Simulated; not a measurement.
All-electron atom: Fm7+ in [Rn] 5f7.

Method: scalar-relativistic Kohn-Sham, BLYP, spin-polarised, spherical densities, finite nucleus; open shells are filled with parallel spins first (spin-orbit coupling, left out, can overturn this in heavy ions); Fermi nuclear charge, rms radius 5.89 fm (estimated from 0.836 A^(1/3) + 0.57 fm); computed with a radial shooting solver on a logarithmic mesh with Libxc functionals.

Energy parts (eV):
total: -943757.26
kinetic: 1153217.86
electron-nucleus: -2418791.51
Hartree: 336716.98
exchange-correlation: -14900.60

Orbitals (lengths in bohr, moments of r in powers of bohr):
| orbital | occ. | eigenvalue (eV) | <1/r> |
|---|---|---|---|
| 1s up | 1 | -142681.5 | 143.7 |
| 1s down | 1 | -142681.5 | 143.7 |
| 2s up | 1 | -27663.22 | 33.95 |
| 2s down | 1 | -27663.17 | 33.95 |
| 2p up | 3 | -22261.29 | 26.91 |
| 2p down | 3 | -22261.24 | 26.91 |
| 3s up | 1 | -7250.626 | 12.40 |
| 3s down | 1 | -7249.366 | 12.40 |
| 3p up | 3 | -5779.202 | 10.45 |
| 3p down | 3 | -5777.858 | 10.46 |
| 3d up | 5 | -4661.941 | 9.593 |
| 3d down | 5 | -4660.874 | 9.594 |
| 4s up | 1 | -2015.543 | 5.438 |
| 4s down | 1 | -2014.745 | 5.436 |
| 4p up | 3 | -1536.335 | 4.668 |
| 4p down | 3 | -1535.672 | 4.667 |
| 4d up | 5 | -1110.796 | 4.210 |
| 4d down | 5 | -1110.046 | 4.210 |
| 4f up | 7 | -680.8281 | 3.872 |
| 4f down | 7 | -679.6282 | 3.872 |
| 5s up | 1 | -549.8111 | 2.521 |
| 5s down | 1 | -546.0361 | 2.530 |
| 5p up | 3 | -395.5047 | 2.147 |
| 5p down | 3 | -390.7869 | 2.155 |
| 5d up | 5 | -248.3471 | 1.821 |
| 5d down | 5 | -243.0689 | 1.826 |
| 5f up | 7 | -110.5217 | 1.380 |
| 5f down | 0 | -105.4326 | 1.370 |
| 6s up | 1 | -159.6443 | 1.148 |
| 6s down | 1 | -155.6425 | 1.134 |
| 6p up | 3 | -116.9841 | 0.9428 |
| 6p down | 3 | -114.1624 | 0.9267 |

The highest occupied level is 5f up at -110.52 eV. Spin moment in Bohr magnetons: 7. The density falls to 0.001 e/bohr^3 at r = 2.86 bohr. The spin density at the nucleus is -32.0 e/bohr^3 (1s 0.1, 2s -6.6, 3s -45.5, 4s 42.3, 5s -145.1, 6s 122.9). The electron density at the nucleus is 1.369e+07 e/bohr^3 (large components only).

Cost: the run behind this took 0.32 s of wall time on one thread (processor not recorded).
